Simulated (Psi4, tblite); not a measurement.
Approach curve of the dimer C3H6O ··· H4Ge (SMILES CC(C)=O and [GeH4]), singlet. Monomers: optimised at B3LYP-D3(BJ) (def2-TZVP), held rigid. Orientation: lowest of the rigid-body minima from ten starts at GFN2-xTB. Only R, the distance of the centres of mass, is varied, so the lowest point isn't the relaxed dimer.

Methods: GFN2-xTB (tblite); SAPT0/jun-cc-pVDZ, frozen core (Psi4).

Interaction energies in kJ/mol:

| R / Å | GFN2-xTB |
|---|---|
| 3.24 | 20.53 |
| 3.44 | -12.64 |
| 3.64 | -27.13 |
| 3.84 | -30.65 |
| 4.06 | -28.13 |
| 4.23 | -24.28 |
| 4.53 | -16.89 |
| 4.84 | -10.64 |
| 5.37 | -4.35 |
| 6.01 | -1.43 |
| 7.08 | -0.27 |
| 8.34 | -0.06 |

Problem. Estimate the SAPT0/jun-cc-pVDZ values at these points.

Solution. 3.24: 75.43; 3.44: 32.88; 3.64: 10.29; 3.84: -0.89; 4.06: -6.03; 4.23: -7.26; 4.53: -6.88; 4.84: -5.41; 5.37: -3.14; 6.01: -1.59; 7.08: -0.58; 8.34: -0.22 (kJ/mol).
